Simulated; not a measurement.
Results of a calculation; reference values are marked as such.
Db4+, configuration [Rn] 5f14 6d1 (the NIST ground configuration). Level of theory: scalar-relativistic Kohn-Sham, PBEsol, spin-polarised, spherical densities, finite nucleus; open shells are filled with parallel spins first (spin-orbit coupling, left out, can overturn this in heavy ions); Fermi nuclear charge, rms radius 5.96 fm (estimated from 0.836 A^(1/3) + 0.57 fm) (a radial shooting solver on a logarithmic mesh with Libxc functionals).

Unscreened Slater integrals over Kohn-Sham orbitals (hartree). They are taken over the spin-up orbitals.

\begin{tabular}{lr}
integral & value \\ \hline
F0(6d,6d) & 0.46326 \\
F2(6d,6d) & 0.25172 \\
F4(6d,6d) & 0.16975 \\
F0(6d,5f) & 0.57036 \\
F2(6d,5f) & 0.17769 \\
F4(6d,5f) & 0.090957 \\
G1(6d,5f) & 0.077074 \\
G3(6d,5f) & 0.063815 \\
G5(6d,5f) & 0.049869 \\
F0(6d,6p) & 0.52842 \\
F2(6d,6p) & 0.26090 \\
G1(6d,6p) & 0.29072 \\
G3(6d,6p) & 0.18369 \\
F0(6d,6s) & 0.55502 \\
G2(6d,6s) & 0.13728 \\
F0(5f,5f) & 1.0153 \\
F2(5f,5f) & 0.50943 \\
F4(5f,5f) & 0.33551 \\
F6(5f,5f) & 0.24758 \\
F0(5f,6p) & 0.75207 \\
F2(5f,6p) & 0.31459 \\
G2(5f,6p) & 0.17819 \\
G4(5f,6p) & 0.13607 \\
F0(5f,6s) & 0.88268 \\
G3(5f,6s) & 0.25430 \\
F0(6p,6p) & 0.64972 \\
F2(6p,6p) & 0.35727 \\
F0(6p,6s) & 0.71317 \\
G1(6p,6s) & 0.42920 \\
F0(6s,6s) & 0.81156 \\
\end{tabular}

Derived for the open shells (J is the average intra-shell exchange parameter used in DFT+U). 6d: Racah B = F2/49 - 5 F4/441 = 0.003213 hartree, C = 35 F4/441 = 0.01347 hartree, C/B = 4.19, F4/F2 = 0.674, J = (F2 + F4)/14 = 0.03011 hartree.

Cost: the run behind this took 0.46 s of wall time on one thread (processor not recorded).
